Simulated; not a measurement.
Program: an electronic-structure code. Geometries: PBE0-D4/def2-TZVP. ΔE: electronic, gas phase. CBS: MP2 limit from def2 TZ/QZ plus the TZ coupled-cluster correction, frozen cores. This one scheme is used for every species. Functionals use def2-TZVPP. HSE06 is defined as in plane-wave codes. One conformer a species, not always the lowest.

`OC1(O)CB1F` + H₂ → `OC1CB1F` + H₂O  (hydrogenolysis of a C–O bond)

`OC1(O)CB1F`:

Cartesian coordinates in Å:
```
O -1.295 0.959 -0.492
C -0.295 0.002 -0.449
O -0.633 -1.251 -0.933
C 0.626 0.022 0.828
B 1.163 0.454 -0.534
F 2.177 0.896 -1.224
H -1.900 0.815 0.246
H -1.139 -1.723 -0.261
H 0.392 0.773 1.580
H 0.904 -0.947 1.239
```

H₂:

Cartesian coordinates in Å:
```
H 0.251 0.274 -0.030
H -0.251 -0.274 0.030
```

`OC1CB1F`:

```xyz
9

O    -0.025   -1.669    0.234
C     0.383   -0.427   -0.273
C    -0.732    0.671   -0.420
B     0.402    0.851    0.558
F     0.872    1.500    1.594
H     0.635   -1.972    0.863
H     0.987   -0.494   -1.181
H    -1.694    0.421    0.028
H    -0.827    1.118   -1.404
```

H₂O:

Cartesian coordinates in Å:
```
O 0.037 -0.387 -0.003
H -0.216 0.170 0.736
H 0.180 0.218 -0.733
```

```json
{"level": "PBE0-D4", "ΔE (kJ/mol)": "-76.8"}
{"level": "HSE06-D4", "ΔE (kJ/mol)": "-76.8"}
{"level": "HSE06", "ΔE (kJ/mol)": "-79.5"}
{"level": "MP2/CBS(def2)", "ΔE (kJ/mol)": "-85.7"}
```

Task: What does CCSD(T)/CBS give? (An estimate is asked.)

Result: Computed: -83.4 kJ/mol. The listed levels differ from it by 6.6, 6.6, 3.9, -2.3 kJ/mol.

Task: What do rigid-rotor, harmonic-oscillator terms from PBE0-D4/def2-TZVP frequencies (298.15 K, 1 bar) make of the CCSD(T)/CBS value? (An estimate is asked.)

Result: the program gave: ΔZPE = +18.1 kJ/mol, ΔH = -66.4 kJ/mol, ΔS = 38 J/(mol·K), ΔG = -77.7 kJ/mol.

Largest T1 diagnostic among the species: 0.013.

From PBE to PBE0 (25 % exact exchange), in def2-TZVPP and without D4, ΔE moves by −6.8 kJ/mol. At CCSD(T), def2-SVP lies +20.7 kJ/mol from the extrapolated value and def2-TZVPP +4.1 kJ/mol.

CCSD(T)/CBS has its own doubt, a few kJ/mol and more with outer-core shells, so smaller differences from it don't rank the levels.

Wall-clock times of runs on species here (2 to 10 atoms): PBE0-D4/def2-TZVPP single point (4 runs), 0.05 to 3.4 s each; CCSD(T)/def2-SVP single point (4 runs), 0.1 to 6 s each; PBE0-D4/def2-TZVP relaxation (4 runs), 0.15 to 40 s each; PBE0-D4/def2-TZVP vibrational analysis (4 runs), 0.15 s to 2.4 min each; CCSD(T)/def2-TZVPP single point (4 runs), 0.1 s to 3.1 min each. They ran on 2 to 4 threads of Arm Neoverse V1 (where recorded). Some hosts were shared, and the program was a development build.
